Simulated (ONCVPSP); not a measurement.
## Plane-wave convergence, ONCV potential for promethium

| Property | Result |
| --- | --- |
| Element | Pm |
| Generator | ONCVPSP 4.0.1 |
| Type | optimised norm-conserving Vanderbilt (ONCV) |
| Functional | PBEsol |
| Relativity | scalar-relativistic |
| Frozen core | [Kr] 4d10 |
| Valence charge | 15 |
| Reference configuration | 4f5 5s2 5p6 6s1 (charge +1) |
| Partial waves | 5s+6s: rc 2.25 bohr, ncon 4, nbas 8, qcut 7.1 1/bohr, 2 projectors; 5p: rc 2.10 bohr, ncon 4, nbas 8, qcut 8.3 1/bohr, 3 projectors, debl 0.4 Ha; d scattering state at 0.39 Ha: rc 2.15 bohr, ncon 5, nbas 8, qcut 3.8 1/bohr, 1 projector; 4f: rc 1.05 bohr, ncon 4, nbas 9, qcut 18.8 1/bohr, 2 projectors, debl 2.4 Ha |
| Local potential | polynomial inside 0.70 bohr (lpopt 5, dvloc0 6 Ha) |
| Core correction | polynomial model core, fcfact 0.35 |

In the p channel the program set the typed energies aside and used -1.057, 0.250, 0.650 Ha. In the d channel the program set the typed energies aside and used 0.050 Ha.

For each optimised wave give the share of its norm inside rc, the residual kinetic energy above qcut (Ha) and the cutoffs (Ha) for errors of 10, 1, 0.1 and 0.01 mHa per electron.

```
         wave  norm inside rc  residual KE  10 mHa  1 mHa  0.1 mHa  0.01 mHa
           5s           0.940      1.4e-08    10.3   13.7     16.6      18.9
           6s           0.070      3.9e-09     8.1   12.3     15.6      18.4
           5p           0.783      9.4e-09    12.2   17.4     21.5      25.0
p projector 2           0.135      4.3e-09    11.2   17.1     21.5      25.1
p projector 3           0.073      2.0e-09    10.0   16.4     21.1      24.9
d projector 1           0.123      3.7e-04     4.5    6.4      8.4      15.7
           4f           0.618      5.4e-06   109.1  128.3    143.4     158.9
f projector 2           0.051      4.8e-08    97.6  120.0    138.2     153.0
```

The occupied waves need 128 Ha and 143 Ha for 1 and 0.1 mHa. Note: ghosts flagged at negative energy: s at -622.0 eV, p at -131.8 eV, d at -19.5 eV; no localised positive-energy state flagged. A true bound ghost makes a file unfit for plane-wave use. Tests left out (the all-electron energies of this program are off by 10 to 40 meV for near-neutral 4f atoms).

Run time: the ONCVPSP run behind this needed 10 s of wall time on one thread (processor not recorded).
